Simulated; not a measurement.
Basis sets compared for Cu(CO)(SMe) (C2H3CuOS). Total charge 0; singlet. Geometry r2SCAN-D4/def2-SVP. The program on 4 threads of AMD EPYC 9R45 on a shared host; times are rough, and most runs start from earlier orbitals.

```csv
atom,x (Å),y (Å),z (Å)
Cu1,-1.163,0.304,0.761
C2,-1.604,0.189,2.490
O3,-1.857,0.105,3.601
S4,-0.673,0.456,-1.302
C5,1.055,-0.169,-1.360
H6,1.735,0.451,-0.758
H7,1.385,-0.123,-2.408
H8,1.123,-1.214,-1.024
```

Binding counts from free atoms (Cu doublet, C triplet, O triplet, S triplet, H doublet) in the same basis, without a counterpoise term.

```json
{"level": "PBE-D4/def2-SVP", "functions": "106", "energy (Eh)": "-2190.9311", "HOMO (eV)": "-4.81", "LUMO (eV)": "-3.08", "binding per atom (eV)": "4.23", "wall time": "0.4 s"}
{"level": "PBE-D4/def2-TZVP", "functions": "193", "energy (Eh)": "-2191.5023", "HOMO (eV)": "-5.08", "LUMO (eV)": "-3.28", "binding per atom (eV)": "4.15", "wall time": "0.8 s"}
{"level": "r2SCAN-D4/def2-TZVP", "functions": "193", "energy (Eh)": "-2191.9648", "HOMO (eV)": "-5.25", "LUMO (eV)": "-3.17", "binding per atom (eV)": "4.04", "wall time": "1.4 s"}
{"level": "PBE0-D4/def2-SVP", "functions": "106", "energy (Eh)": "-2190.9585", "HOMO (eV)": "-5.71", "LUMO (eV)": "-2.30", "binding per atom (eV)": "4.03", "wall time": "0.6 s"}
{"level": "PBE0-D4/def2-TZVP", "functions": "193", "energy (Eh)": "-2191.5181", "HOMO (eV)": "-5.95", "LUMO (eV)": "-2.45", "binding per atom (eV)": "3.97", "wall time": "1.1 s"}
```

Task: Estimate the rows for PBE-D4/def2-TZVPD, r2SCAN-D4/def2-TZVPD, PBE0-D4/def2-TZVPD.

Result: 
```csv
level,functions,energy (Eh),HOMO (eV),LUMO (eV),binding per atom (eV),wall time
PBE-D4/def2-TZVPD,235,-2191.5055,-5.18,-3.37,4.15,1.1 s
r2SCAN-D4/def2-TZVPD,235,-2191.9671,-5.33,-3.24,4.05,1.9 s
PBE0-D4/def2-TZVPD,235,-2191.5206,-6.04,-2.54,3.98,1.6 s
```
